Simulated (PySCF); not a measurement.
## Rn⁺: excitation energy

Rn⁺ [Xe] 4f14 5d10 6s2 6p5 (2P) → Rn⁺ [Xe] 4f14 5d10 6s2 6p4 6d1 (high-spin determinant), as a difference of total energies. Computed with PySCF 2.14 in x2c-TZVPPall with one added diffuse shell each of s, p, d, f type (12s8p7d4f, 99 functions), with the spin-free X2C one-electron Hamiltonian (Gaussian nucleus). Correlated levels: valence and next inner shell: [Kr] 4d10 4f14 frozen. The calculations carry no spin-orbit coupling.

| method | excitation energy (cm⁻¹) |
| --- | --- |
| UHF | 87973 |
| MP2 (valence and next inner shell) | 93125 |
| SCS-MP2 (valence and next inner shell) | 93284 |
| CCSD (valence and next inner shell) | 92047 |
| CCSD(T) (valence and next inner shell) | 92033 |

Spin-orbit coupling is strong in these open shells (close to jj coupling). The scalar numbers leave it out and a first-order estimate fails, so it can dominate the gap to the real levels.

The promoted electron is Rydberg-like, and one or two diffuse shells describe it only roughly, which tends to raise the upper state.

One determinant can mix LS terms or lose the atom's symmetry, so its energy needn't be that of a pure term.
